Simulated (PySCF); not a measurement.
Intended: beryllium hydride (HBe), doublet, geometry from GFN2-xTB (such geometries of metal compounds can be far from the true shape), HF/cc-pVTZ (PySCF).

Input for PySCF:
```python
from pyscf import gto, scf

mol = gto.Mole()
mol.atom = '''
    Be   -0.00000000   -0.00000000   -0.26247756
    H     0.00000000    0.00000000    1.04991026
'''
mol.basis = 'cc-pvtz'
mol.spin = 1
mol.verbose = 4
mol.build()

mf = scf.UHF(mol)
mf.max_cycle = 3
mf.kernel()
```

The log (banner, timings and long lists left out):

```
PySCF version 2.14.0

[INPUT] verbose = 4
[INPUT] num. atoms = 2
[INPUT] num. electrons = 5
[INPUT] charge = 0
[INPUT] spin (= nelec alpha-beta = 2S) = 1
[INPUT] symmetry False subgroup None
[INPUT] Mole.unit = angstrom
[INPUT] Symbol           X                Y                Z      unit          X                Y                Z       unit  Magmom
[INPUT]  1 Be     0.000000000000   0.000000000000  -0.262477560000 AA    0.000000000000   0.000000000000  -0.496010702244 Bohr   0.0
[INPUT]  2 H      0.000000000000   0.000000000000   1.049910260000 AA    0.000000000000   0.000000000000   1.984042846771 Bohr   0.0

nuclear repulsion = 1.61286840019591
number of shells = 15
number of NR pGTOs = 59
number of NR cGTOs = 44
basis = cc-pvtz
ecp = {}

******** <class 'pyscf.scf.uhf.UHF'> ********
method = UHF
initial guess = minao
damping factor = 0
level_shift factor = 0
DIIS = <class 'pyscf.scf.diis.CDIIS'>
diis_start_cycle = 1
diis_space = 8
diis_damp = 0
SCF conv_tol = 1e-09
SCF conv_tol_grad = None
SCF max_cycles = 3
direct_scf = True
direct_scf_tol = 1e-13
number electrons alpha = 3  beta = 2
Set gradient conv threshold to 3.16228e-05
init E= -15.0694958536158

cycle= 1 E= -15.1191331945559  delta_E= -0.0496  |g|= 0.103  |ddm|= 0.653
cycle= 2 E= -15.1429558374449  delta_E= -0.0238  |g|= 0.051  |ddm|= 0.266
cycle= 3 E= -15.1510770674924  delta_E= -0.00812  |g|= 0.0166  |ddm|= 0.193
SCF not converged.
SCF energy = -15.1510770674924 after 3 cycles  <S^2> = 0.75823181  2S+1 = 2.0082149
```

**Question.** What went wrong, and how is it mended?

**Answer.** max_cycle is too small for the SCF. The run doesn't converge: `SCF not converged.`. Mend: leave the default of 50.
```diff
 mf = scf.UHF(mol)
-mf.max_cycle = 3
 mf.kernel()
```
The mended run converges to -15.15214 Eh.
